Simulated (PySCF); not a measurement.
Vertical excitations of a molecule C6H6O from TDDFT-PBE/def2-SVPD (PySCF), as energy in eV (oscillator strength): 4.32 (0.000), 4.50 (0.184), 5.19 (0.002), 5.50 (0.000), 5.71 (0.101), 5.93 (0.002), 5.98 (0.000), 6.16 (0.000), 6.36 (0.000), 6.60 (0.001). Lowest triplet (TDA): 2.87 eV. Geometry optimised at r2SCAN-D4/def2-SVP. The values are those of a single conformer.

Q: Which structure fits?
A. C#C[C@@H]1OC=C1C
B. C=C=C1CC(=C)O1
C. C#CC1=C(C)CO1
D. C#C[C@H]1COC1=C

A: C, C#CC1=C(C)CO1
